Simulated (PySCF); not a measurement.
Harmonic spectrum computed at PBE0 in the def2-TZVP basis family (core potentials from Rb on, PySCF, no spin–orbit coupling):

```
ω (cm⁻¹)  IR (km/mol, summed over degenerate members)  degeneracy
     107                                         16.5           1
     135                                          0.7           2
     476                                          9.6           1
     576                                          301           2
```

**Question.** Which molecule gave it? In each, all ligands are bound to the one heavy central atom.
A. ZrCl₃⁺ (singlet)
B. TiCl₃⁺ (singlet)
C. CCl₃⁺ (singlet)
D. RuCl₃⁺ (triplet)

**Answer.** B. It has C3v symmetry with Ti–Cl 2.103 Å (×3).

Cost: 4 timed runs behind this (inputs of 4 atoms) needed 20 to 72 s of wall time each, on 4 threads of Arm Neoverse V2 or Intel Xeon Platinum 8259CL (Skylake/Cascade Lake), where recorded. Some hosts were shared with other jobs.
